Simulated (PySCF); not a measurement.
PySCF input (M06-2X/def2-TZVPD):

```python
from pyscf import gto, scf, dft

mol = gto.M(
    atom='''
    K    -0.00000000   -0.00000000   -1.27568738
    Cl    0.00000000    0.00000000    1.42576825
    ''',
    basis='def2-tzvpd',
    charge=-1,
    spin=1,
    symmetry='C2v',
    verbose=4,
)

mf = dft.UKS(mol, xc='m062x').density_fit(auxbasis='def2-universal-jkfit')
mf.grids.level = 4
mf.conv_tol = 1e-9
mf.max_cycle = 100
mf.max_memory = 1500
mf.kernel()
if not mf.converged:
    mf = mf.newton()
    mf.kernel(mf.make_rdm1())
mf.analyze()
```

Part of the output, from the last SCF cycle to the first empty beta orbitals:

```
Extra cycle  E= -1060.20958122229  delta_E= -8.57e-11  |g|= 4.76e-06  |ddm|= 8.07e-05
converged SCF energy = -1060.20958122229  <S^2> = 0.75063708  2S+1 = 2.000637
**** SCF Summaries ****
Total Energy =                       -1060.209581222289671
Nuclear Repulsion Energy =              63.271162860875876
One-electron Energy =                -1593.700160094664170
Two-electron Energy =                  470.219416011498652
Two-electron Coulomb Energy =          532.122824096040404
DFT Exchange-Correlation Energy =      -61.903408084541766
HOMO-LUMO gap [eV] =                     2.350026747399300
Wave-function symmetry = A1
alpha occupancy for each irrep:     A1   A2   B1   B2
                                    11    0    4    4
beta  occupancy for each irrep:     A1   A2   B1   B2
                                    10    0    4    4
**** MO energy ****
alpha MO #1 (A1 #1), energy= -130.918017999774 occ= 1
alpha MO #2 (A1 #2), energy= -102.382014572219 occ= 1
alpha MO #3 (A1 #3), energy= -13.4489709033302 occ= 1
alpha MO #4 (B1 #1), energy= -10.7610415906268 occ= 1
alpha MO #5 (B2 #1), energy= -10.7610415906268 occ= 1
alpha MO #6 (A1 #4), energy= -10.760432585785 occ= 1
alpha MO #7 (A1 #5), energy= -9.54505112573406 occ= 1
alpha MO #8 (A1 #6), energy= -7.2639336315533 occ= 1
alpha MO #9 (B1 #2), energy= -7.26390748357029 occ= 1
alpha MO #10 (B2 #2), energy= -7.2639074835703 occ= 1
alpha MO #11 (A1 #7), energy= -1.34688607119346 occ= 1
alpha MO #12 (A1 #8), energy= -0.683116553578738 occ= 1
alpha MO #13 (B1 #3), energy= -0.674213917995999 occ= 1
alpha MO #14 (B2 #3), energy= -0.674213917995997 occ= 1
alpha MO #15 (A1 #9), energy= -0.631697341226946 occ= 1
alpha MO #16 (A1 #10), energy= -0.162643656678359 occ= 1
alpha MO #17 (B1 #4), energy= -0.1554949344813 occ= 1
alpha MO #18 (B2 #4), energy= -0.155494934481304 occ= 1
alpha MO #19 (A1 #11), energy= 0.00993633021269957 occ= 1
alpha MO #20 (B1 #5), energy= 0.0975638372382992 occ= 0
alpha MO #21 (B2 #5), energy= 0.097563837238301 occ= 0
alpha MO #22 (A1 #12), energy= 0.111888663908864 occ= 0
alpha MO #23 (A1 #13), energy= 0.143478319158434 occ= 0
alpha MO #24 (A1 #14), energy= 0.164576381791508 occ= 0
alpha MO #25 (B1 #6), energy= 0.178267625647546 occ= 0
alpha MO #26 (B2 #6), energy= 0.178267625647543 occ= 0
alpha MO #27 (A1 #15), energy= 0.192548913174457 occ= 0
alpha MO #28 (A1 #16), energy= 0.200254474144071 occ= 0
alpha MO #29 (A2 #1), energy= 0.200256696663072 occ= 0
alpha MO #30 (B1 #7), energy= 0.21283535377923 occ= 0
alpha MO #31 (B2 #7), energy= 0.212835353779228 occ= 0
alpha MO #32 (B1 #8), energy= 0.23646795472825 occ= 0
alpha MO #33 (B2 #8), energy= 0.236467954728248 occ= 0
alpha MO #34 (A1 #17), energy= 0.286442689405384 occ= 0
alpha MO #35 (A1 #18), energy= 0.392512016490047 occ= 0
alpha MO #36 (A2 #2), energy= 0.395356281453186 occ= 0
alpha MO #37 (A1 #19), energy= 0.395362424962243 occ= 0
alpha MO #38 (B1 #9), energy= 0.406132631001899 occ= 0
alpha MO #39 (B2 #9), energy= 0.406132631001901 occ= 0
alpha MO #40 (A1 #20), energy= 0.430181475696799 occ= 0
alpha MO #41 (A2 #3), energy= 0.430628816801475 occ= 0
alpha MO #42 (A1 #21), energy= 0.430629941425216 occ= 0
alpha MO #43 (A1 #22), energy= 0.459068917631495 occ= 0
alpha MO #44 (B1 #10), energy= 0.480587782428623 occ= 0
alpha MO #45 (B2 #10), energy= 0.48058778242862 occ= 0
alpha MO #46 (B1 #11), energy= 0.706337952542436 occ= 0
alpha MO #47 (B2 #11), energy= 0.706337952542436 occ= 0
alpha MO #48 (A1 #23), energy= 0.740378612638224 occ= 0
alpha MO #49 (A1 #24), energy= 0.850744328955373 occ= 0
alpha MO #50 (B1 #12), energy= 0.852625003721432 occ= 0
alpha MO #51 (B2 #12), energy= 0.852625003721441 occ= 0
alpha MO #52 (A1 #25), energy= 0.869948325570081 occ= 0
alpha MO #53 (A2 #4), energy= 0.870016452114146 occ= 0
alpha MO #54 (B1 #13), energy= 0.902543482953151 occ= 0
alpha MO #55 (B2 #13), energy= 0.902543482953153 occ= 0
alpha MO #56 (A1 #26), energy= 1.01461575635941 occ= 0
alpha MO #57 (A1 #27), energy= 1.21141913758332 occ= 0
alpha MO #58 (A1 #28), energy= 1.3068282122995 occ= 0
alpha MO #59 (A1 #29), energy= 1.34291232065946 occ= 0
alpha MO #60 (A2 #5), energy= 1.34291340940972 occ= 0
alpha MO #61 (B1 #14), energy= 1.36416272896236 occ= 0
alpha MO #62 (B2 #14), energy= 1.36416272896236 occ= 0
alpha MO #63 (A1 #30), energy= 1.44713031820005 occ= 0
alpha MO #64 (A2 #6), energy= 2.184729915954 occ= 0
alpha MO #65 (A1 #31), energy= 2.18490875280677 occ= 0
alpha MO #66 (B1 #15), energy= 2.22250173741851 occ= 0
alpha MO #67 (B2 #15), energy= 2.2225017374185 occ= 0
alpha MO #68 (A1 #32), energy= 2.25082542271263 occ= 0
alpha MO #69 (A1 #33), energy= 2.35874308381166 occ= 0
alpha MO #70 (A2 #7), energy= 2.35892025963109 occ= 0
alpha MO #71 (B1 #16), energy= 2.36166094778514 occ= 0
alpha MO #72 (B2 #16), energy= 2.36166094778514 occ= 0
alpha MO #73 (B1 #17), energy= 2.37962313985646 occ= 0
alpha MO #74 (B2 #17), energy= 2.37962313985645 occ= 0
alpha MO #75 (A1 #34), energy= 2.45983828501248 occ= 0
alpha MO #76 (B1 #18), energy= 2.53667936871759 occ= 0
alpha MO #77 (B2 #18), energy= 2.53667936871756 occ= 0
alpha MO #78 (A1 #35), energy= 2.65869278781048 occ= 0
alpha MO #79 (B1 #19), energy= 11.0827364963685 occ= 0
alpha MO #80 (B2 #19), energy= 11.0827364963685 occ= 0
alpha MO #81 (A1 #36), energy= 11.1722437625269 occ= 0
alpha MO #82 (A1 #37), energy= 25.1638333609442 occ= 0
beta  MO #1 (A1 #1), energy= -130.917319469524 occ= 1
beta  MO #2 (A1 #2), energy= -102.381698303019 occ= 1
beta  MO #3 (A1 #3), energy= -13.4483033418658 occ= 1
beta  MO #4 (B1 #1), energy= -10.7605775258641 occ= 1
beta  MO #5 (B2 #1), energy= -10.7605775258641 occ= 1
beta  MO #6 (A1 #4), energy= -10.7597763204061 occ= 1
beta  MO #7 (A1 #5), energy= -9.5449140720526 occ= 1
beta  MO #8 (B1 #2), energy= -7.26363430986357 occ= 1
beta  MO #9 (B2 #2), energy= -7.26363430986358 occ= 1
beta  MO #10 (A1 #6), energy= -7.26350437453783 occ= 1
beta  MO #11 (A1 #7), energy= -1.34505886116721 occ= 1
beta  MO #12 (A1 #8), energy= -0.682369910177435 occ= 1
beta  MO #13 (B1 #3), energy= -0.674544267700265 occ= 1
beta  MO #14 (B2 #3), energy= -0.674544267700259 occ= 1
beta  MO #15 (A1 #9), energy= -0.630395096656066 occ= 1
beta  MO #16 (A1 #10), energy= -0.161094291245647 occ= 1
beta  MO #17 (B1 #4), energy= -0.154781463876013 occ= 1
beta  MO #18 (B2 #4), energy= -0.154781463876011 occ= 1
beta  MO #19 (A1 #11), energy= 0.0962982209915104 occ= 0
beta  MO #20 (A1 #12), energy= 0.142212974513889 occ= 0
```
